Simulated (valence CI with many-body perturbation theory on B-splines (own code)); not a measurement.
## Valence orbitals of Fl¹⁰¹⁺

Method: valence CI with perturbative core correlation (CI+MBPT): three valence electrons over a frozen Dirac-Fock core [Ne], a basis of 11 s, 11 p, 9 d, 7 f, 5 g, 2 h, 1 i functions for each j, with the one-electron correlation potential Σ1 (screened to all orders), the two-electron term Σ2, the three-electron term Σ3, Breit, model QED; selected single and double excitations, second order for the rest (own B-spline code, finite nucleus).

The last digits are not significant, and no measured levels were compared; by estimate large intervals hold to a few tenths of a per cent, small ones and those within an open d or f shell to about a per cent. The start configuration was taken from a lighter ion of the sequence.

These are the spectroscopic orbitals of the CI (the correlating ones are not listed), shaped by the core and the other valence electrons. h is the expectation value of the core's Dirac-Fock operator, without the valence repulsion; Σ1 is computed up to l = 3 at one energy for each symmetry, that of its lowest orbital but kept below the first core excitation, so for empty shells it is not the orbital's own correlation shift; Breit and QED include the response of the core.

| Orbital | h (hartree) | Σ1 (cm⁻¹) | Breit (cm⁻¹) | QED (cm⁻¹) | ⟨r⟩ (bohr) |
| --- | --- | --- | --- | --- | --- |
| 3s1/2 | -788.5 | -10745 | 275111 | 229132 | 0.09772 |
| 4s1/2 | -417.83 | -3550 | 101694 | 89436 | 0.1864 |
| 5s1/2 | -257.22 | -1618 | 47167 | 43131 | 0.3048 |
| 6s1/2 | -173.86 | -877 | 25944 | 23973 | 0.4525 |
| 3p1/2 | -777.45 | -15336 | 466098 | 66376 | 0.08953 |
| 4p1/2 | -413.4 | -5106 | 172461 | 25281 | 0.1791 |
| 5p1/2 | -255.05 | -2354 | 78449 | 12201 | 0.2981 |
| 6p1/2 | -172.64 | -1282 | 43215 | 6784 | 0.4465 |
| 3p3/2 | -650.71 | -8491 | 161604 | 59072 | 0.1098 |
| 4p3/2 | -361.98 | -3193 | 64940 | 24368 | 0.2066 |
| 5p3/2 | -229.49 | -1552 | 40179 | 12277 | 0.3329 |
| 6p3/2 | -158.17 | -873 | 22865 | 7022 | 0.4884 |
| 3d3/2 | -638.6 | -12147 | 160146 | 637 | 0.09230 |
| 4d3/2 | -357.38 | -3679 | 61969 | 1380 | 0.1901 |
| 5d3/2 | -227.24 | -1679 | 30331 | 925 | 0.3172 |
| 3d5/2 | -615.89 | -8272 | 75071 | 9806 | 0.09771 |
| 4d5/2 | -347.57 | -2449 | 27518 | 4967 | 0.1968 |
| 5d5/2 | -222.19 | -1120 | 14073 | 2712 | 0.3254 |
| 4f5/2 | -345.48 | -2544 | 5843 | -1273 | 0.1693 |
| 5f5/2 | -221.14 | -1261 | 4080 | -621 | 0.2984 |
| 4f7/2 | -341.21 | -2173 | 2285 | 1018 | 0.1728 |
| 5f7/2 | -218.94 | -1062 | 1563 | 553 | 0.3024 |
| 5g7/2 | -218.79 |  | 138 | -385 | 0.2641 |
| 5g9/2 | -217.51 |  | 44.8 | 299 | 0.2667 |

Among the shells of the start configuration 3s2 3p1, Σ1 is largest in size for 3p1/2, where it is 0.0090 % of h.

Lowest root of each symmetry, sizes in configuration state functions:

```csv
J,Parity,Roots,Reference,Variational,Second order,Change by selected CI (cm⁻¹),Change by second order (cm⁻¹)
1/2,even,9,63,7432,2631,-19879,0
3/2,even,13,98,12314,3460,-13369,0
5/2,even,12,98,14050,7310,-14264,-1
7/2,even,6,66,12145,13899,-12902,-2
9/2,even,3,37,8859,10130,-11378,-3
1/2,odd,9,53,7399,1811,-19515,0
3/2,odd,14,85,12437,1655,-15443,0
5/2,odd,12,81,13926,7342,-14934,-1
7/2,odd,7,58,12296,9355,-15535,-1
9/2,odd,3,27,8784,5153,-8680,-3
```

Run time: the run behind this took 1.7 min of wall time on one thread of Arm Neoverse V1. The host was shared with other jobs, which can slow a run.
